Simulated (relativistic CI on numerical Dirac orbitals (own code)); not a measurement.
Radial Dirac CI calculation of Fr XXXIII.

Command:

```sh
python run_levels.py task.json out
```

Input:

```
atom Fr  Z=87  charge=32  electrons=55
nucleus A=223  rms_radius_fm=5.6951
hamiltonian dirac-coulomb  breit=on  qed=on  c_scale=1
orbitals kli  potential=per-configuration
slater_scale 2
correlation none
mixing on
grid step=0.0125 r_max=4.5
scf mixing=0.4 start=green max_iterations=56 tolerance=2e-08 node_fill=0.05
configurations
  [Kr] 4d10 4f9
  [Ar] 3d10 4s 4p6 4d10 4f10
end
```

Output:

```
SCF 1: [Kr] 4d10 4f9
 iter      energy (Ha)   residual   last orbital (Ha)
    1    -23408.986536   8.19e+00    -95.85297
    2    -23698.317020   4.22e+00    -68.53849
    3    -23792.275085   4.33e-01    -46.00286
    4    -23793.778729   2.73e-01    -47.59735
    5    -23794.091295   2.46e-02    -46.22248
    6    -23794.092734   9.77e-04    -46.11163
    7    -23794.092949   3.16e-04    -46.10310
    8    -23794.092990   1.36e-05    -46.10482
    9    -23794.092993   8.48e-06    -46.10489
   10    -23794.092992   4.15e-08    -46.10485
   11    -23794.092992   4.67e-09    -46.10485
SCF 2: [Ar] 3d10 4s 4p6 4d10 4f10
 iter      energy (Ha)   residual   last orbital (Ha)
    1    -23369.079874   8.22e+00    -95.85297
    2    -23664.075727   4.22e+00    -68.44440
    3    -23758.629084   4.45e-01    -46.00248
    4    -23760.258411   2.84e-01    -47.65820
    5    -23760.601137   2.68e-02    -46.24375
    6    -23760.602762   1.58e-03    -46.11904
    7    -23760.603098   5.12e-04    -46.11277
    8    -23760.603171   1.86e-05    -46.11539
    9    -23760.603176   9.07e-06    -46.11548
   10    -23760.603175   3.96e-08    -46.11543
   11    -23760.603175   5.95e-09    -46.11543
orbital energies (Ha): 3d5/2 -148.0185  4p1/2 -73.1785  4p3/2 -66.5589  4d3/2 -58.3223  4d5/2 -57.0307  4s -78.2805  4f5/2 -46.4550  4f7/2 -46.1048
configuration averages (Ha): Dirac-Coulomb, Breit, QED
  4s2 4f9                     -23794.092992   30.341865   21.276273
  4s 4f10                     -23760.603175   30.255959   21.192661
levels: no., configuration, term, J, E (cm-1), weight
   1 4s2 4f9                6H*  15/2             0.0  0.82
   2 4s2 4f9                6H*  13/2         42566.7  0.90
   3 4s2 4f9                6F*  11/2         55370.4  0.40
   4 4s2 4f9                6F*  9/2          62660.4  0.44
   5 4s2 4f9                6F*  11/2         71128.2  0.47
   6 4s2 4f9                6H*  9/2          81789.9  0.65
   7 4s2 4f9                6H*  7/2          92503.4  0.40
   8 4s2 4f9                6F*  7/2          96586.6  0.45
   9 4s2 4f9                6H*  5/2         104758.1  0.71
  10 4s2 4f9                6F*  3/2         106620.9  0.54
  11 4s2 4f9                6F*  5/2         110809.0  0.75
  12 4s2 4f9                6F*  1/2         119456.0  0.70
  13 4s2 4f9                2K*  15/2        119506.8  0.24
  14 4s2 4f9                4F*  9/2         145575.6  0.32
lowest total energy -23744.189235 Ha
end: converged
```

Against the reference input this run has: Slater scale 2. The reference run ends at -23743.604933 Ha with Breit and QED terms. The iteration limit was 56 against 150. This setting is bad on purpose; its numbers may not be properties of the ion.
